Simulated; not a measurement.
Question: These are the eigenvalues of the occupied orbitals of an atom or ion with whole-number occupations (eV). Method: scalar-relativistic Kohn-Sham, exchange-only LDA, spin-polarised, spherical densities, point nucleus; computed with a radial shooting solver on a logarithmic mesh with Libxc functionals.

| orbital | eigenvalue |
|---|---|
| 1s down | -145547.5 |
| 1s up | -145547.5 |
| 2s up | -30266.16 |
| 2s down | -30266.04 |
| 2p up | -24795.26 |
| 2p down | -24795.13 |
| 3s up | -9770.024 |
| 3s down | -9767.848 |
| 3p up | -8273.668 |
| 3p down | -8271.304 |
| 3d up | -7169.537 |
| 3d down | -7167.652 |
| 4s up | -4280.870 |
| 4s down | -4277.900 |
| 4p up | -3752.226 |
| 4p down | -3749.528 |
| 4d up | -3317.990 |
| 4d down | -3315.295 |
| 4f up | -2935.830 |

Which element is it, and in what charge state? The configuration may be excited. Open shells, if any, are filled with parallel spins first.

Answer: Z = 100, fermium, charge +53: Fm53+ in [Kr] 4d10 4f1. The list shows which subshells hold electrons but not how many an open one holds; the 1s level, -5348.8 hartree, gives Z - s = 103.4 by -(Z - s)^2/2, which with screening and relativity narrows Z to a few neighbours, and the depths of the outer levels then fix element, charge and occupations together.

The calculation behind this took 0.24 s on one thread (processor not recorded).
